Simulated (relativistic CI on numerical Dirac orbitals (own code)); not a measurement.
Radial Dirac CI calculation of Rn.

Command:

```sh
python run_levels.py task.json out
```

Input:

```
atom Rn  Z=86  charge=0  electrons=86
nucleus A=222  rms_radius_fm=5.6915
hamiltonian dirac-coulomb  breit=on  qed=on  c_scale=1
orbitals kli  potential=per-configuration
slater_scale 1
correlation none
mixing on
grid step=0.0125 r_max=323.6
scf mixing=1.3 start=green max_iterations=95 tolerance=2e-08 node_fill=0.05
configurations
  [Xe] 4f14 5d10 6s2 6p6
  [Xe] 4f14 5d10 6s2 6p5 6d
  [Xe] 4f14 5d10 6s2 6p5 7s
  [Xe] 4f14 5d10 6s2 6p5 7p
  [Xe] 4f14 5d10 6s2 6p4 6d2
end
```

Output:

```
SCF 1: [Xe] 4f14 5d10 6s2 6p6
 iter      energy (Ha)   residual   last orbital (Ha)
    1    -23585.844865   1.84e+00     -0.51503
    2    -23536.931089   7.02e+00     -0.14976
    3    -23600.736553   4.08e-01     -0.75191
    4    -23601.642881   3.19e-01     -0.47203
    5    -23601.808268   1.12e-01     -0.43611
    6    -23601.825950   1.52e-02     -0.38383
    7    -23601.825402   1.53e-03     -0.37959
    8    -23601.825132   3.28e-04     -0.37899
    9    -23601.825177   1.08e-04     -0.37925
   10    -23601.825165   7.89e-06     -0.37918
   11    -23601.825166   4.24e-07     -0.37918
   12    -23601.825166   2.19e-09     -0.37918
SCF 2: [Xe] 4f14 5d10 6s2 6p5 6d
 iter      energy (Ha)   residual   last orbital (Ha)
    1    -23585.965036   1.79e+00     -0.06691
    2    -23548.749565   6.02e+00     -0.05436
    3    -23600.706298   3.77e-01     -0.16486
    4    -23601.350353   2.59e-01     -0.07564
    5    -23601.473952   7.42e-02     -0.06894
    6    -23601.477468   4.61e-03     -0.06178
    7    -23601.477419   2.52e-03     -0.06222
    8    -23601.477061   1.56e-03     -0.06222
    9    -23601.477258   2.46e-05     -0.06236
   10    -23601.477260   1.25e-05     -0.06236
   11    -23601.477261   1.38e-06     -0.06235
   12    -23601.477261   1.28e-07     -0.06235
   13    -23601.477261   1.17e-08     -0.06235
SCF 3: [Xe] 4f14 5d10 6s2 6p5 7s
 iter      energy (Ha)   residual   last orbital (Ha)
    1    -23586.017533   1.79e+00     -0.14652
    2    -23548.316904   6.06e+00     -0.09430
    3    -23600.840626   3.67e-01     -0.20812
      ... 21 steps not shown
SCF 5: [Xe] 4f14 5d10 6s2 6p4 6d2
 iter      energy (Ha)   residual   last orbital (Ha)
    1    -23585.892256   1.72e+00     -0.06691
    2    -23555.516294   5.08e+00     -0.08168
    3    -23600.414832   3.76e-01     -0.19707
    4    -23600.928807   2.18e-01     -0.08910
    5    -23601.027637   5.78e-02     -0.09467
    6    -23601.028484   1.73e-02     -0.08987
    7    -23601.027673   6.14e-03     -0.08983
    8    -23601.027035   9.13e-04     -0.08993
    9    -23601.026887   9.61e-05     -0.09001
   10    -23601.026904   2.26e-05     -0.09001
   11    -23601.026901   2.12e-07     -0.09001
   12    -23601.026901   1.35e-08     -0.09001
orbital energies (Ha): 5s -7.4484  5p1/2 -5.6496  5p3/2 -4.4645  5d3/2 -1.8894  5d5/2 -1.7304  6s -0.9188  6p1/2 -0.5062  6p3/2 -0.3792
configuration averages (Ha): Dirac-Coulomb, Breit, QED
  6p6                         -23601.825166   29.373778   20.394319
  6p5 6d                      -23601.477261   29.373207   20.394418
  6p5 7s                      -23601.542612   29.373282   20.394594
  6p5 7p                      -23601.495761   29.373318   20.394438
  6p4 6d2                     -23601.026901   29.372228   20.394433
levels: no., configuration, term, J, E (cm-1), weight
   1 6p6                    1S   0                0.0  0.99
   2 6p5 7s                 3P*  2            53224.8  0.99
   3 6p5 7s                 1P*  1            55126.2  0.62
   4 6p5 7p                 3S   1            62591.5  0.62
   5 6p5 7p                 3D   2            63257.8  0.50
   6 6p5 7p                 3D   3            64215.5  1.00
   7 6p5 7p                 1P   1            64685.5  0.64
   8 6p5 7p                 3P   2            65040.1  0.74
   9 6p5 6d                 3P*  0            65877.2  0.99
  10 6p5 7p                 1S   0            66098.0  0.64
  11 6p5 6d                 3P*  1            66842.7  0.83
  12 6p5 6d                 3F*  4            67289.3  1.00
  13 6p5 6d                 3P*  2            67891.6  0.53
  14 6p5 6d                 3F*  3            68209.4  0.56
lowest total energy -23552.070101 Ha
end: converged
```

Against the reference input this run has: SCF mixing 1.3. The reference run ends at -23552.070101 Ha with Breit and QED terms. The iteration limit was 95 against 150. The change (SCF mixing 1.3) leaves the energy and the levels as they were.

With so few configurations and no correlation, terms lie too far apart (by 10 to 50 % or more near neutrality), their order can be wrong, and levels of other configurations are missing.
